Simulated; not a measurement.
Reactions of `[F][GeH2][SH]`.

Calculated with an electronic-structure code (gas phase, PBE0-D4/def2-TZVP geometries, no zero-point term in ΔE). CBS: MP2 limit from def2 TZ/QZ plus the TZ coupled-cluster correction, frozen cores. This one scheme is used for every species. Functionals use def2-TZVPP. B3LYP here is the variant with VWN-RPA as its local correlation; programs differ in this. Elements past krypton have def2 core potentials. For Ga, Ge, I, In outer-core shells are correlated without core-valence functions, which leaves a few kJ/mol of doubt a bond. Scalar relativity is left out up to krypton. Each species was taken in one conformer, which may not be the lowest.

```json
{"reaction": "`[F][GeH2][SH]` + `[CH3][Ga]([F])[SiH3]` → `[CH3][GeH]([F])[SH]` + `[F][GaH][SiH3]`", "CCSD(T)/CBS(def2) (kcal/mol)": "-0.5"}
{"reaction": "`[F][GeH2][SH]` + `C[O][In]([CH3])[F]` → `[CH3][GeH2][F]` + `C[O][In]([F])[SH]`", "CCSD(T)/CBS(def2) (kcal/mol)": "?"}
{"reaction": "`[F][GeH2][SH]` + `ClCC(Cl)Cl` → `[SH][GeH2][CH](Cl)Cl` + `FCCl`", "CCSD(T)/CBS(def2) (kcal/mol)": "31.8"}
{"reaction": "`[F][GeH2][SH]` + `O[SiH2][SiH2]CCl` → `[F][GeH]([SH])[Cl]` + `C[SiH2][SiH2]O`", "CCSD(T)/CBS(def2) (kcal/mol)": "?"}
{"reaction": "`[F][GeH2][SH]` + H₂ → `[F][GeH3]` + H₂S", "CCSD(T)/CBS(def2) (kcal/mol)": "8.3"}
{"reaction": "`[F][GeH2][SH]` + `CO[SiH2]CN` → `N[CH2][GeH]([F])[SH]` + `CO[SiH3]`", "CCSD(T)/CBS(def2) (kcal/mol)": "0.6"}
{"reaction": "`[F][GeH2][SH]` + `[AlH2][CH2]Cl` → `[F][GeH2][CH2]Cl` + `[AlH2][SH]`", "CCSD(T)/CBS(def2) (kcal/mol)": "-15.0"}
{"reaction": "`[F][GeH2][SH]` + HI → `[F][GeH2][I]` + H₂S", "CCSD(T)/CBS(def2) (kcal/mol)": "-7.6"}
{"reaction": "`[F][GeH2][SH]` + H₂O → `[OH][GeH2][F]` + H₂S", "CCSD(T)/CBS(def2) (kcal/mol)": "3.1"}
{"reaction": "`[F][GeH2][SH]` + SiH₄ → `[SiH3][GeH2][SH]` + H–F", "CCSD(T)/CBS(def2) (kcal/mol)": "?"}
```

Question: Fill in the missing values. (An estimate is asked.)

Answer: Computed: `[F][GeH2][SH]` + `C[O][In]([CH3])[F]` → `[CH3][GeH2][F]` + `C[O][In]([F])[SH]`: -7.5 kcal/mol; `[F][GeH2][SH]` + `O[SiH2][SiH2]CCl` → `[F][GeH]([SH])[Cl]` + `C[SiH2][SiH2]O`: -35.8 kcal/mol; `[F][GeH2][SH]` + SiH₄ → `[SiH3][GeH2][SH]` + H–F: +9.9 kcal/mol.

Largest T1 diagnostic: 0.016, for `C[O][In]([F])[SH]`.

Wall-clock times of runs on species here (2 to 14 atoms): PBE0-D4/def2-TZVPP single point (29 runs), 0.05 to 6 s each on 2 to 4 threads; PBE0-D4/def2-TZVP relaxation (28 runs), 0.15 s to 1.8 min each on 2 to 4 threads, plus one NVIDIA H100 GPU for one of the runs; CCSD(T)/def2-TZVPP single point (29 runs), 0.1 s to 6.1 min each on 2 to 4 threads, plus one NVIDIA H100 GPU for 3 of the runs; PBE0-D4/def2-TZVP vibrational analysis (25 runs), 0.15 s to 2.9 min each on 2 to 4 threads. They ran on various AMD EPYC, Arm Neoverse and Intel Xeon processors (where recorded). Some hosts and some GPUs were shared, and the program was a development build.
